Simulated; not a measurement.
Values are calculated unless marked as measured or tabulated.
Species: V3+. Configuration: [Ne] 3s1.5 3p6 3d2 4p0.5 (fractional occupations, a model configuration). Level of theory: Dirac Kohn-Sham, BLYP, spin-unpolarised, spherical densities, finite nucleus; open shells fill j = l - 1/2 first; Fermi nuclear charge, rms radius 3.6002 fm (a radial shooting solver on a logarithmic mesh with Libxc functionals).

Normalised radial functions P(r) = r R(r) (large component), r in bohr:

| r | 4s1/2 |
|---|---|
| 0.009315 | 0.0743 |
| 0.01213 | 0.0899 |
| 0.01579 | 0.1062 |
| 0.02057 | 0.1216 |
| 0.02678 | 0.1330 |
| 0.03487 | 0.1360 |
| 0.0454 | 0.1245 |
| 0.05912 | 0.0921 |
| 0.07698 | 0.0341 |
| 0.1002 | -0.0481 |
| 0.1305 | -0.1416 |
| 0.17 | -0.2179 |
| 0.2213 | -0.2359 |
| 0.2882 | -0.1585 |
| 0.3753 | 0.0181 |
| 0.4886 | 0.2364 |
| 0.6363 | 0.3807 |
| 0.8285 | 0.3314 |
| 1.079 | 0.0553 |
| 1.405 | -0.3404 |
| 1.829 | -0.6581 |
| 2.382 | -0.7322 |
| 3.101 | -0.5525 |
| 4.038 | -0.2807 |
| 5.259 | -0.0891 |
| 6.847 | -0.0157 |
| 8.916 | -0.0013 |

4s1/2 (empty): eigenvalue -29.753 eV, 3 radial nodes at r = 0.0866, 0.367, 1.12 bohr, <r> = 2.46 bohr, 90 % of the charge inside 3.56 bohr.

The calculation behind this needed 0.15 s of wall time on one thread (processor not recorded).
